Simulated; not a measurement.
Results of a calculation; reference values are marked as such.
Species: Cm I. Configuration: [Rn] 5f8 6d1 7s1 (not the ground configuration). Level of theory: non-relativistic Kohn-Sham, PBEsol, spin-polarised, spherical densities, point nucleus; open shells are filled with parallel spins first (spin-orbit coupling, left out, can overturn this in heavy ions); relativity is left out, which matters for an element this heavy (a radial shooting solver on a logarithmic mesh with Libxc functionals).

Normalised radial functions P(r) = r R(r), r in bohr:

| r | 6s down | 5f up |
|---|---|---|
| 0.000616 | 0.0195 | 0.0000 |
| 0.001012 | 0.0309 | 0.0000 |
| 0.001648 | 0.0472 | 0.0000 |
| 0.002685 | 0.0692 | 0.0000 |
| 0.004409 | 0.0944 | 0.0000 |
| 0.007182 | 0.1109 | 0.0000 |
| 0.0117 | 0.0942 | 0.0003 |
| 0.01921 | 0.0095 | 0.0016 |
| 0.0313 | -0.1279 | 0.0085 |
| 0.05099 | -0.1645 | 0.0391 |
| 0.08372 | 0.0871 | 0.1451 |
| 0.1364 | 0.2297 | 0.3673 |
| 0.2222 | -0.2387 | 0.5210 |
| 0.3649 | -0.0970 | 0.1192 |
| 0.5944 | 0.5044 | -0.7081 |
| 0.9683 | -0.3954 | -0.9942 |
| 1.59 | -0.9225 | -0.6017 |
| 2.59 | -0.3646 | -0.2057 |
| 4.22 | -0.0386 | -0.0404 |
| 6.929 | -0.0006 | -0.0034 |
| 11.29 | 0.0000 | -0.0001 |

6s down: eigenvalue -33.049 eV, 5 radial nodes at r = 0.0199, 0.0736, 0.180, 0.386, 0.827 bohr, <r> = 1.63 bohr, 90 % of the charge inside 2.32 bohr. 5f up: eigenvalue -9.715 eV, 1 radial node at r = 0.393 bohr, <r> = 1.16 bohr, 90 % of the charge inside 1.84 bohr.

The run behind this took 0.29 s of wall time on one thread (processor not recorded).
